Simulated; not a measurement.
Cm I, configuration [Rn] 5f7 6d1 7s2.

All-electron calculation, scalar-relativistic Kohn-Sham, Slater X-alpha with alpha = 0.919, spin-unpolarised, spherical densities, finite nucleus; Fermi nuclear charge, rms radius 5.8153 fm. Program: a radial shooting solver on a logarithmic mesh with Libxc functionals.

Energy parts (Ry):
total: -62718.5355
kinetic: 75039.1403
electron-nucleus: -159672.4872
Hartree: 23258.1281
exchange: -1343.3168

Orbitals (lengths in bohr, moments of r in powers of bohr; r(max) is where P^2 peaks; r(90%) holds 90 % of the orbital's charge):
orbital	occ.	eigenvalue (Ry)	r(max)	r(90%)
1s	2	-9483.964	0.007506	0.0238
2s	2	-1808.132	0.04513	0.0839
2p	6	-1481.523	0.03901	0.0828
3s	2	-464.5533	0.1280	0.203
3p	6	-374.6484	0.1317	0.215
3d	10	-301.5010	0.1078	0.202
4s	2	-122.2101	0.2840	0.425
4p	6	-92.78945	0.3053	0.465
4d	10	-64.88510	0.3075	0.491
4f	14	-35.94209	0.2642	0.499
5s	2	-28.11287	0.5817	0.858
5p	6	-18.75065	0.6476	0.975
5d	10	-9.34725	0.7244	1.15
6s	2	-4.33833	1.219	1.88
6p	6	-2.07540	1.462	2.38
5f	7	-0.76436	0.8972	1.86
7s	2	-0.37453	3.124	5.35
6d	1	-0.21687	2.145	4.58

The highest occupied level is 6d at -2.951 eV. The electron density at the nucleus is 9.651e+06 e/bohr^3 (large components only).

The run behind this needed 0.16 s of wall time on one thread (processor not recorded).
